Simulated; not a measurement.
Intended: C$_{7}$H$_{8}$O, charge -1, doublet, geometry from GFN2-xTB (a state made from the parent by changing its charge; the spin is typed, not shown lowest) (a gas-phase anion, which may not be bound at this level), R2SCAN/6-31G run with an electronic-structure code.

Input for the program:
Input:
```yaml
crystal:
  periodic: [false, false, false]
  atoms:
    - {symbol: C, position_ang: [-2.85244637, 0.12104586, 0.40364234]}
    - {symbol: C, position_ang: [-1.35653744, 0.04384248, 0.19780971]}
    - {symbol: C, position_ang: [-0.51317418, 0.69714256, 1.07399337]}
    - {symbol: C, position_ang: [0.92427427, 0.64301766, 0.86077453]}
    - {symbol: C, position_ang: [1.40476273, -0.06894844, -0.22366714]}
    - {symbol: O, position_ang: [2.79780312, -0.12966404, -0.44173020]}
    - {symbol: C, position_ang: [0.57900027, -0.72601675, -1.10521236]}
    - {symbol: C, position_ang: [-0.85612172, -0.66557300, -0.88207204]}
    - {symbol: H, position_ang: [-3.33705407, -0.81257766, 0.11131366]}
    - {symbol: H, position_ang: [-3.09489473, 0.32359776, 1.44835031]}
    - {symbol: H, position_ang: [-3.28751045, 0.92314510, -0.20134839]}
    - {symbol: H, position_ang: [-0.89948791, 1.25305374, 1.92222612]}
    - {symbol: H, position_ang: [1.59857798, 1.15407491, 1.54432546]}
    - {symbol: H, position_ang: [3.19369358, 0.38431560, 0.27066129]}
    - {symbol: H, position_ang: [0.98402782, -1.27492021, -1.94397149]}
    - {symbol: H, position_ang: [-1.51832279, -1.18043904, -1.56932591]}
basis:
  gaussian:
  orbitals: 6-31G
hamiltonian:
  xc: r2scan
total_charge: -1
magnetization: {spin_polarized: true, initial_magnetization: 1}
```

The log (banner, timings and long lists left out):

```
Error: YAML parse error: error: line 21 column 11: `gaussian:` is empty; name the basis at `orbitals`, or remove the key
  --> <input>:21:11
   |
19 |     - {symbol: H, position_ang: [-1.51832279, -1.18043904, -1.56932591]}
20 | basis:
21 |   gaussian:
   |           ^ `gaussian:` is empty; name the basis at `orbitals`, or remove the key
22 |   orbitals: 6-31G
23 | hamiltonian:
   |
```

Why isn't this the intended calculation, and what should change?

The block under gaussian lost its indent. The program stops before any SCF cycle: `Error: YAML parse error: error: line 21 column 11: 'gaussian:' is empty; name the basis at 'orbitals', or remove the key`. Mend: indent orbitals under gaussian.
Input:
```diff
   gaussian:
-  orbitals: 6-31G
+    orbitals: 6-31G
 hamiltonian:
```
The mended run converges to -346.42313 Eh.
